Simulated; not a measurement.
`O[SiH]([GaH2])CF` + CH₄ → `C[SiH](O)[GaH2]` + `CF`  (formal exchange of groups at the Si–C bond)

Gas-phase electronic energies from the program, PBE0-D4/def2-TZVP geometries. CCSD(T)/CBS adds triple-zeta CCSD(T) − MP2 to the extrapolated MP2 energy (def2 sets, frozen cores). This one scheme is used for every species. DFT in def2-TZVPP. For Ga outer-core shells are correlated without core-valence functions, which leaves a few kJ/mol of doubt a bond. Scalar relativity is left out up to krypton. Each species was taken in one conformer, which may not be the lowest.

CCSD(T)/CBS gives -6.5 kJ/mol.

**Question.** Another level gave -19.9 kJ/mol. Which?
A. HF/def2-TZVPP
B. LDA (SPW92)/def2-TZVPP
C. BHLYP-D4/def2-TZVPP
D. r2SCANh/def2-TZVPP

**Answer.** A. HF/def2-TZVPP -19.9, BHLYP-D4 -7.9, r2SCANh -2.3, LDA (SPW92) 5.5 kJ/mol.

Largest T1 diagnostic among the species: 0.013.

In def2-TZVPP, CCSD(T) changes the Hartree–Fock value by +13.6 kJ/mol (the triples alone add +2.8 kJ/mol) and MP2 changes it by +11.7 kJ/mol. At CCSD(T), def2-SVP lies +9.6 kJ/mol from the extrapolated value and def2-TZVPP +0.3 kJ/mol.

CCSD(T)/CBS has its own doubt, a few kJ/mol and more with outer-core shells, so smaller differences from it don't rank the levels.

Wall times of runs on species here (5 to 11 atoms): PBE0-D4/def2-TZVPP single point (4 runs), 0.25 to 6.5 s each; CCSD(T)/def2-TZVPP single point (4 runs), 0.55 s to 12 min each. They ran on 2 to 4 threads of Arm Neoverse V1 or Arm Neoverse V2 (where recorded). Some hosts were shared, so the times are rough. The program was a development build.
